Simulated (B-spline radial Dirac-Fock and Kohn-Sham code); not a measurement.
Auger decay of the N1 hole in Ac⁶⁺

System: actinium as Ac⁶⁺, [Xe] 4f14 5d10 6s2 6p3.

These are calculated numbers from a radial atomic solver; the model is independent-particle rates on relativistic LDA orbitals of the hole state (multipoles up to L = 3, Coulomb Auger matrix elements, transition energies from Dirac-Fock). Kinetic energies are configuration averages from the vacuum level; the two-hole energies are estimated from single-hole states.

```
transition  kinetic energy (eV)  width (meV)  share (%)
   N1-N3O2                    –         1020       10.6
   N1-N2P1                32.08          195        2.0
   N1-N2P3                60.56          135        1.4
   N1-N3O3                71.33          977       10.2
   N1-N3O4                164.9          864        9.0
   N1-N3O5                171.7         1090       11.4
   N1-N5N6                198.4         98.8        1.0
   N1-N5N7                209.3          122        1.3
   N1-N4O1                214.0          322        3.4
   N1-N3P1                223.3          177        1.8
   N1-N3P2                242.5         95.3        1.0
   N1-N5O1                249.5          450        4.7
   N1-N3P3                251.8         98.1        1.0
   N1-N4O2                    –          111        1.2
   N1-N5O2                    –          178        1.9
   N1-N4O3                320.0          119        1.2
   N1-N5O3                355.6          141        1.5
   N1-N6N6                527.2          166        1.7
   N1-N6N7                534.8          317        3.3
   N1-N7N7                544.4          274        2.9
   N1-N6O1                578.3          378        3.9
   N1-N7O1                586.9          490        5.1
   N1-N6O3                684.2          225        2.4
   N1-N7O3                692.9          237        2.5
```

A dash stands for an energy that rests on an unreliable hole state.

Coster-Kronig rates are the weakest part of this model and often come out 1.5 to 2.5 times too large. The listed channels hold 86 % of the non-radiative rate. Summed by principal shells, of 9.57 eV in all: NNO 72.7 %, NNN 11.8 %, NNP 11.6 %, NOO 3.2 %, NOP 0.6 %.
